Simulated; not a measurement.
Cost and result up the ladder for cis-ReH(CO)4(PMe2Ph) (C12H12O4PRe) (30 atoms). Charge 0, multiplicity 1. Geometry: PBE-D4/def2-SVP.

```csv
atom,x (Å),y (Å),z (Å)
C1,-1.460,-0.021,-3.266
C2,-1.415,-1.876,0.582
C3,-2.255,0.792,-0.116
C4,0.287,0.360,1.216
C5,1.687,0.394,1.070
C6,2.496,0.876,2.111
C7,1.915,1.330,3.305
C8,0.520,1.295,3.459
C9,-0.290,0.812,2.422
C10,1.237,-0.714,-4.098
C11,-0.074,-2.488,-2.337
C12,0.946,1.340,-2.160
O13,-2.483,0.258,-3.753
O14,1.834,-0.829,-5.089
O15,-0.208,-3.637,-2.238
O16,1.392,2.394,-1.961
P17,-0.772,-0.305,-0.141
Re18,0.258,-0.520,-2.401
H19,1.726,-1.001,-1.562
H20,-1.865,-1.697,1.579
H21,-2.174,-2.309,-0.098
H22,-0.579,-2.593,0.683
H23,-2.979,0.418,-0.865
H24,-2.744,0.824,0.877
H25,-1.948,1.814,-0.409
H26,2.134,0.031,0.132
H27,3.589,0.899,1.984
H28,2.550,1.713,4.119
H29,0.057,1.649,4.393
H30,-1.382,0.793,2.564
```

The program on 2 threads of AMD EPYC 7R13 on a shared host and a share (18 GiB) of an NVIDIA H100 80GB HBM3. Times are rough, and most runs start from the orbitals of an earlier one. No level here is sound enough to serve as a yardstick. Binding counts from free atoms at the same level (C triplet, O triplet, P quartet, Re sextet, H doublet; other spins of the atoms weren't run), without zero-point energy or a counterpoise term.

In the def2 sets Re takes a core potential; there is no spin–orbit coupling. Single mean-field runs in def2-TZVP are fitted with def2-universal-jkfit. No other spin state of charge 0 was run.

Run but left out: BHLYP-D4/def2-TZVP (restricted singlet, unstable in another Hartree–Fock run and untested here); MP2/def2-SVP (restricted singlet, unstable towards broken spin symmetry).

```
                         level  functions  wall time
               PBE-D4/def2-SVP        334      5.5 s
              PBE0-D4/def2-SVP        334      8.5 s
             PBE0-D4/def2-TZVP        645        9 s
PBE-D4/def2-TZVP (with forces)        645        9 s
           r2SCAN-D4/def2-TZVP        645      9.1 s
```

(1) Estimate what each level gives for the binding energy per atom (eV).

## Answers

(1) 
```json
{"level": "PBE-D4/def2-SVP", "binding energy per atom (eV)": "5.21", "remarks": "restricted SCF unstable in HF"}
{"level": "PBE0-D4/def2-SVP", "binding energy per atom (eV)": "5.04", "remarks": "restricted SCF unstable in HF"}
{"level": "PBE0-D4/def2-TZVP", "binding energy per atom (eV)": "5.00", "remarks": "restricted SCF unstable in HF"}
{"level": "PBE-D4/def2-TZVP (with forces)", "binding energy per atom (eV)": "5.17", "remarks": "restricted SCF unstable in HF"}
{"level": "r2SCAN-D4/def2-TZVP", "binding energy per atom (eV)": "4.98", "remarks": "restricted SCF unstable in HF"}
```
